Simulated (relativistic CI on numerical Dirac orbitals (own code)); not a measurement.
## Sensitivity of the levels of Pu LXXV to α

Calculated at this level of theory: Dirac-Coulomb-Breit CI, orbitals from a KLI potential per configuration, derivatives by finite differences, unscaled Slater integrals, QED left out (own radial code, finite nucleus).

CI space (outside the closed core [Ne]): 3s2 3p6 3d2, 3s2 3p5 3d3, 3s2 3p4 3d4, 3s 3p6 3d3, 3s 3p5 3d4, 3s2 3p6 3d 4s, 3s2 3p6 3d 4p, 3s2 3p6 4s2. Levels of other configurations are missing.

With x = (α/α₀)² − 1 an excitation energy changes as ω = ω₀ + qx; K = 2q/ω₀ is the relative enhancement. Terms are leading LS components, so labels can repeat.

Lowest level 3s2 3p6 3d2 3F_2.

| Level | ω₀ (cm⁻¹) | q (cm⁻¹) | K |
| --- | --- | --- | --- |
| 3s2 3p6 3d2 3P_0 | 271322 | 36490 | 0.269 |
| 3s2 3p6 3d2 3F_3 | 1824605 | 1.925e+06 | 2.11 |
| 3s2 3p6 3d2 3P_2 | 1938428 | 1.93e+06 | 1.99 |
| 3s2 3p6 3d2 1G_4 | 1976367 | 1.917e+06 | 1.94 |
| 3s2 3p6 3d2 3P_1 | 2001678 | 1.952e+06 | 1.95 |
| 3s2 3p5 3d3 3D°_2 | 3100857 | 304700 | 0.197 |
| 3s2 3p5 3d3 3P°_1 | 3177579 | 334000 | 0.21 |
| 3s2 3p5 3d3 3P°_0 | 3205052 | 322300 | 0.201 |
| 3s2 3p5 3d3 3F°_3 | 3210441 | 293200 | 0.183 |
| 3s2 3p6 3d2 3F_4 | 3734909 | 3.849e+06 | 2.06 |
| 3s2 3p6 3d2 1D_2 | 3834394 | 3.869e+06 | 2.02 |
| 3s2 3p6 3d2 1S_0 | 4094775 | 3.884e+06 | 1.9 |
| 3s2 3p5 3d3 5F°_3 | 4814925 | 2.211e+06 | 0.919 |

At this charge energies of transitions that change n are usually good to better than 1 %, and those within a shell (Δn = 0) to a few per cent.
